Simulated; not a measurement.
Input:

Input:
```yaml
crystal:
  periodic: [false, false, false]
  atoms:
    - {symbol: Yb, position_ang: [0.00000000, 0.00000000, 0.00000000]}
basis:
  gaussian:
    orbitals: def2-TZVP
hamiltonian:
  xc: {name: B3LYP}
total_charge: 1
magnetization: {spin_polarized: true, initial_magnetization: 1}
scf: {lower_state_search: full}
```

Problem. What final total energy does it print?

Solution. -1159.14138 Eh (B3LYP/def2-TZVP). The basis has 96 functions.
